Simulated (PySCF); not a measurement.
**Structure elucidation problem**

Molecular formula: C₅H₁₇N₃Si. Simulated spectra:

¹H NMR (500 MHz, computed): δ 4.86 (s, 1H), 2.67 (s, 3H), 2.55 (s, 12H), -0.04 (br s, 1H).

¹³C{¹H} NMR (computed): δ 38.6 (4C), 29.2.

[PySCF: GFN2-xTB structure; PBE0/pcSseg-1 with gauge-including orbitals; non-relativistic Hamiltonian; averaged over atoms made equivalent by symmetry, fast rotation or ring inversion; in vacuum; a single conformation]

Chemical shifts δ = σref − σ; TMS for ¹H (31.72 ppm) and ¹³C (186.93 ppm), all at this level.

**Question.** Propose a structure and justify it.

**Answer.** 
1. The formula gives 0 degrees of unsaturation.
2. 2 carbon signals for 5 carbons: some carbons are equivalent by symmetry or fast rotation.
3. Carbon types of the structure: 5 × CH3, leaving 2 H on heteroatoms.
4. δC 38.6, 29.2: methyl carbon bonded to N; pulled downfield by the heteroatom.
5. δH 4.86: hydrogen on a silicon bonded to 3 N.
6. δH 2.67, 2.55: hydrogen on a methyl carbon bonded to N; its carbon carries N, an electronegative neighbour.
7. δH -0.04: hydrogen on a nitrogen bonded to C, Si; labile proton, position sensitive to the medium.

Structure: `CN[SiH](N(C)C)N(C)C`.

The data come from this structure; uniqueness wasn't tested.

OH/NH shifts are gas-phase values; hydrogen bonding in solution moves them, usually downfield. Shifts are as computed. Against solution values, carbons near 30 ppm lie about +3 ppm off and those near 130 ppm about +5 ppm. Of 1211 compounds with measured shifts, 218 miss one by over three times the rms of a fit or turn the order of signals round; such compounds aren't used in these exercises. Multiplicities follow the n + 1 count of equivalent neighbours, as no J values were calculated; m marks all less simple cases, F and P coupling included.

The PBE0/pcSseg-1 NMR shielding run behind this (26 atoms in its input) took 60 s of wall time on one thread of Arm Neoverse V2, with a peak memory of 1.2 GiB. The host was shared with other jobs.
